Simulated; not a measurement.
Reaction R1 + R2 → P1, each structure at its B3LYP-D3(BJ)/def2-TZVP stationary point, reached from a drawn start (curvature not checked).
R1: H2O (SMILES O), charge 0, multiplicity 1.
R2: H2MoO4 (SMILES [O]=[Mo](=[O])([OH])[OH]), charge 0, multiplicity 1.
P1, H4MoO5 (SMILES O.[O]=[Mo](=[O])([OH])[OH]) (charge 0, multiplicity 1):
```xyz
10

Mo     0.38545    -1.06422     0.07682
O      1.18698     0.14330     0.96809
O      1.50906    -2.07189    -0.68362
O     -0.64124    -0.19296    -1.20640
O     -0.70803    -2.07242     1.23265
H     -0.74775     0.77721    -1.05481
H     -0.74078    -3.03518     1.23020
O     -0.42873     2.34544    -0.23635
H     -0.06880     3.09389    -0.72342
H      0.25384     2.07684     0.39695
```

P less R. No zero-point or thermal terms; no spin–orbit coupling. One arrangement of each flexible species, with no search for the lowest. No counterpoise correction.

Correlated levels freeze the cores.

Programs: an electronic-structure code with Gaussian orbitals. Each number belongs to the level named beside it. Elements past Kr take the def2 small-core potentials, without spin–orbit coupling.

Total energies in hartree:

```json
[
 {"structure": "R1", "PBE/def2-TZVPPD": "-76.383563", "r2SCAN/def2-TZVPPD": "-76.425530", "CCSD(T)/def2-TZVPPD": "-76.340648"},
 {"structure": "R2", "PBE/def2-TZVPPD": "-370.385671", "r2SCAN/def2-TZVPPD": "-370.547470", "CCSD(T)/def2-TZVPPD": "-369.669561"},
 {"structure": "P1", "PBE/def2-TZVPPD": "-446.784557", "r2SCAN/def2-TZVPPD": "-446.989795", "CCSD(T)/def2-TZVPPD": "-446.025231"}
]
```

### Question
Work out the reaction energy at each level in kJ/mol (1 hartree = 2625.49964 kJ/mol), and say how far PBE/def2-TZVPPD lies from CCSD(T)/def2-TZVPPD.

### Answer
- PBE/def2-TZVPPD: (-446.784557) − (-76.383563) − (-370.385671) = -0.015323 hartree = -40.2 kJ/mol
- r2SCAN/def2-TZVPPD: (-446.989795) − (-76.425530) − (-370.547470) = -0.016795 hartree = -44.1 kJ/mol
- CCSD(T)/def2-TZVPPD: (-446.025231) − (-76.340648) − (-369.669561) = -0.015022 hartree = -39.4 kJ/mol
PBE/def2-TZVPPD less CCSD(T)/def2-TZVPPD: -0.8 kJ/mol. CCSD(T)/def2-TZVPPD is the level counted from, the highest shown, and no exact or measured value.
